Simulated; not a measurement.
Species: Ni+. Configuration: [Ar] 3d(up 4.5, down 4.5) (fractional occupations, a model configuration).

Method: non-relativistic Kohn-Sham, r2SCAN, spin-polarised, spherical densities, point nucleus; meta-GGA in the generalised Kohn-Sham scheme; computed with a radial shooting solver on a logarithmic mesh with Libxc functionals.

Energy parts (hartree):
total: -1507.96830
kinetic: 1506.85261
electron-nucleus: -3596.20156
Hartree: 644.38336
exchange-correlation: -63.00270

Orbitals (lengths in bohr, moments of r in powers of bohr; <r^-3> diverges for s and p1/2):
1s: occ. 2; eigenvalue (hartree) -299.5439; <1/r> 27.51; <r> 0.05484; <r^4> 0.00004152
2s: occ. 2; eigenvalue (hartree) -35.81932; <1/r> 5.967; <r> 0.2478; <r^4> 0.009124
2p: occ. 6; eigenvalue (hartree) -31.21819; <1/r> 5.911; <r> 0.2165; <r^4> 0.006682; <r^-3> 598.4
3s: occ. 2; eigenvalue (hartree) -4.21066; <1/r> 1.874; <r> 0.7535; <r^4> 0.7046
3p: occ. 6; eigenvalue (hartree) -2.79017; <1/r> 1.740; <r> 0.7902; <r^4> 0.9708; <r^-3> 73.69
3d: occ. 9; eigenvalue (hartree) -0.47723; <1/r> 1.315; <r> 1.059; <r^4> 7.246; <r^-3> 6.488

The highest occupied level is 3d at -12.986 eV. Summed over all electrons, <r^2> = 20.05 bohr^2, which gives a Langevin (diamagnetic) susceptibility term of -15.9 x 10^-6 cm^3/mol. Virial ratio -V/T = 2.00074. The density falls to 0.001 e/bohr^3 at r = 3.34 bohr. The electron density at the nucleus is 1.493e+04 e/bohr^3.

Time and hardware: the run behind this took 0.18 s of wall time on one thread (processor not recorded).
